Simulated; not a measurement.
Consider the redistribution: `BC#C` + `C=N[SiH2][SiH2]O` → `C#CBN=C` + `O[SiH2][SiH3]`.

Gas-phase electronic energies from the program, PBE0-D4/def2-TZVP geometries. CBS: MP2 limit from def2 TZ/QZ plus the TZ coupled-cluster correction, frozen cores. Functionals use def2-TZVPP. B3LYP here is the variant with VWN-RPA as its local correlation; programs differ in this. HSE06 is defined as in plane-wave codes. Each species was taken in one conformer, which may not be the lowest.

```
             level  ΔE (kcal/mol)  difference from CCSD(T)/CBS
       LDA (SPW92)          -25.0                         -7.7
            PBE-D4          -21.4                         -4.1
         revPBE-D4          -19.8                         -2.5
           BLYP-D4          -19.4                         -2.1
            B97M-V          -18.7                         -1.4
          B3LYP-D4          -18.6                         -1.3
        r2SCANh-D4          -19.4                         -2.1
        r2SCAN0-D4          -18.8                         -1.5
          HSE06-D4          -19.9                         -2.6
          BHLYP-D4          -16.7                          0.6
      CAM-B3LYP-D4          -18.8                         -1.5
           ωB97X-V          -17.3                          0.0
           ωB97M-V          -17.7                         -0.4
            B2PLYP          -18.5                         -1.2
          PBE-QIDH          -18.3                         -1.0
               PBE          -22.2                         -4.9
            revPBE          -21.7                         -4.4
              BLYP          -21.2                         -3.9
            r2SCAN          -19.9                         -2.6
              PBE0          -20.6                         -3.3
             B3LYP          -20.0                         -2.7
           r2SCAN0          -19.1                         -1.8
             BHLYP          -17.9                         -0.6
         CAM-B3LYP          -19.6                         -2.3
           LC-ωPBE          -20.0                         -2.7
RPA@PBE/def2-TZVPP          -16.3                          1.0
       HF/def2-SVP          -18.3                         -1.0
      MP2/def2-SVP          -22.4                         -5.1
     CCSD/def2-SVP          -22.7                         -5.4
  CCSD(T)/def2-SVP          -23.1                         -5.8
     HF/def2-TZVPP          -14.2                          3.1
    MP2/def2-TZVPP          -17.1                          0.2
SCS-MP2/def2-TZVPP          -16.6                          0.7
   CCSD/def2-TZVPP          -17.3                          0.0
CCSD(T)/def2-TZVPP          -17.6                         -0.3
     HF/def2-QZVPP          -14.2                          3.1
    MP2/def2-QZVPP          -16.9                          0.4
SCS-MP2/def2-QZVPP          -16.4                          0.9
      HF/CBS(def2)          -14.2                          3.1
    CCSD/CBS(def2)          -17.0                          0.3
       CCSD(T)/CBS          -17.3                            0
```

Largest T1 diagnostic among the species: 0.016.

The D4 term adds +1.4 kcal/mol with B3LYP and +0.8 kcal/mol with PBE0; it sums over pairs of atoms, weighted by their polarisabilities, and B3LYP, whose exchange is more repulsive, gets the larger term. From PBE to PBE0 (25 % exact exchange), in def2-TZVPP and without D4, ΔE moves by +1.7 kcal/mol. At CCSD(T), def2-SVP lies −5.8 kcal/mol from the extrapolated value and def2-TZVPP −0.3 kcal/mol.

CCSD(T)/CBS has its own doubt, a few kJ/mol and more with outer-core shells, so smaller differences from it don't rank the levels.

Wall-clock times of runs on species here (6 to 12 atoms): HSE06-D4/def2-TZVPP single point, 1.8 s on 2 threads; PBE-D4/def2-TZVPP single point (4 runs), 2.2 to 12 s each on 2 to 4 threads; LC-wPBE/def2-TZVPP single point (2 runs), 3.3 to 4.7 s each on 2 to 4 threads; r2SCAN0-D4/def2-TZVPP single point (4 runs), 2.5 to 6.5 s each on 2 to 4 threads; wB97M-V/def2-TZVPP single point (4 runs), 7.5 to 15 s each on 2 to 4 threads; PBE0-D4/def2-TZVP vibrational analysis (3 runs), 80 s to 3.9 min each on 2 to 4 threads. They ran on various AMD EPYC, Arm Neoverse and Intel Xeon processors (where recorded). Some hosts were shared, and the program was a development build.
